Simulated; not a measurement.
A set of 12 reactions (redistribution), with CCSD(T)/CBS values in kJ/mol:

| reaction | ΔE |
| --- | --- |
| `F[SiH2]N[SiH3]` + `B[CH2][GeH2][SiH3]` → `F[SiH2][GeH2][SiH3]` + `BCN[SiH3]` | 161.4 |
| `NB[SeH]` + `O[SiH2]C(O)O` → `NB(O)[SeH]` + `OC(O)[SiH3]` | 2.4 |
| `[SiH3][Se]BCl` + `[AlH2][CH2]Cl` → `[AlH2][Se][SiH3]` + `ClBCCl` | -72.1 |
| `CO[Si](F)(Cl)SC` + `Cl[SiH2]I` → `CO[Si](F)(Cl)Cl` + `CS[SiH2]I` | -8.7 |
| `[Br][Sn][Br]` + `C[Si](N)(O)Cl` → `[NH2][Sn][Br]` + `C[Si](O)(Cl)Br` | 64.2 |
| `OC[B](Cl)[GeH3]` + `[NH2][SnH3]` → `[GeH3][SnH3]` + `NB(Cl)CO` | -198.9 |
| `COB(C)O` + `B[CH2][GeH2][SiH3]` → `BB(C)OC` + `O[CH2][GeH2][SiH3]` | 298.1 |
| `F[Si]1(F)BC1` + `[F][Hf]([F])([Br])[Br]` → `F[Si]1(Br)BC1` + `[F][Hf]([F])([F])[Br]` | 28.1 |
| `[OH][Ga]([F])[CH2][SiH3]` + `CC/C=C/[SiH3]` → `C[CH2][Ga]([OH])[F]` + `[SiH3]/C=C/C[SiH3]` | 21.3 |
| `CO[SiH](C)[SiH3]` + `[AlH2][NH]CS` → `CO[SiH]([SiH3])S` + `CC[NH][AlH2]` | -79.3 |
| `N#[C][Al]([F])[F]` + `C[SiH](F)[SeH]` → `[F][Al]([F])[SeH]` + `C[SiH](F)C#N` | -33.3 |
| `[NH2][GeH2][NH][GeH2][NH2]` + `C[SiH](N)[SiH2]N` → `C[SiH](N)[GeH2][NH2]` + `N[SiH2][NH][GeH2][NH2]` | -70.7 |

Isolated molecules relaxed with PBE0-D4/def2-TZVP; ΔE leaves out vibrations. CCSD(T)/CBS adds triple-zeta CCSD(T) − MP2 to the extrapolated MP2 energy (def2 sets, frozen cores). This one scheme is used for every species. Double bonds are as drawn, so ΔE can hold a change between cis and trans. DFT in def2-TZVPP. B3LYP here is the variant with VWN-RPA as its local correlation; programs differ in this. def2 core potentials past Kr. For Br, Ga, Ge, Hf, I, Se, Sn outer-core shells are correlated without core-valence functions, which leaves a few kJ/mol of doubt a bond. Scalar relativity is left out up to krypton. Each species was taken in one conformer, which may not be the lowest.

(1) Give the mean, mean absolute and largest difference (level minus CCSD(T)/CBS, kJ/mol) for: PBE-D4, PBE0-D4, B3LYP-D4, ωB97X-V, PBE, r2SCAN, PBE0, HF/def2-TZVPP, MP2/def2-TZVPP, CCSD/def2-TZVPP, CCSD(T)/def2-TZVPP, HF/def2-QZVPP, SCS-MP2/def2-QZVPP, MP2/CBS(def2). (Estimate.)

The largest T1 diagnostic in the set is 0.014, for `[F][Hf]([F])([F])[Br]` (customary mark 0.02).

CCSD(T)/CBS is a level of theory with its own doubt, and the functionals carry their triple-zeta basis error, so these figures describe this set and don't rank the functionals.

Answers

(1) The program gave:
| level | mean | mean absolute | largest |
| --- | --- | --- | --- |
| PBE-D4 | -4.3 | 6.4 | -21.6 |
| PBE0-D4 | -3.5 | 4.9 | -16.4 |
| B3LYP-D4 | -2.7 | 5.1 | -14.7 |
| ωB97X-V | -2.6 | 3.9 | -13.8 |
| PBE | -5.1 | 7.0 | -25.1 |
| r2SCAN | -2.2 | 3.2 | -8.3 |
| PBE0 | -4.1 | 5.4 | -19.3 |
| HF/def2-TZVPP | -2.3 | 8.7 | 19.5 |
| MP2/def2-TZVPP | 1.8 | 3.6 | 13.9 |
| CCSD/def2-TZVPP | -0.2 | 1.7 | 3.7 |
| CCSD(T)/def2-TZVPP | 0.4 | 1.4 | 3.7 |
| HF/def2-QZVPP | -2.1 | 8.8 | 20.3 |
| SCS-MP2/def2-QZVPP | 0.7 | 1.1 | 5.3 |
| MP2/CBS(def2) | 1.3 | 3.5 | 13.8 |

Wall times of runs on species here (3 to 15 atoms): PBE-D4/def2-TZVPP single point (47 runs), 1.2 to 14 s each on 2 to 4 threads, plus one NVIDIA H100 GPU for 6 of the runs; B3LYP-D4/def2-TZVPP single point (47 runs), 2.1 to 20 s each on 2 to 4 threads, plus one NVIDIA H100 GPU for 6 of the runs; wB97X-V/def2-TZVPP single point (47 runs), 3.6 to 25 s each on 2 to 4 threads, plus one NVIDIA H100 GPU for 6 of the runs; MP2/def2-QZVPP single point (44 runs), 4.7 to 96 s each on 2 to 4 threads, plus one NVIDIA H100 GPU for 6 of the runs; PBE0-D4/def2-TZVP relaxation (47 runs), 9.5 s to 4.1 min each on 2 to 4 threads, plus one NVIDIA H100 GPU for 8 of the runs; PBE0-D4/def2-TZVP vibrational analysis (29 runs), 14 s to 10 min each on 2 to 4 threads, plus one NVIDIA H100 GPU for one of the runs. They ran on various AMD EPYC, Arm Neoverse and Intel Xeon processors (where recorded). Some hosts and some GPUs were shared with other jobs. The program was a development build.
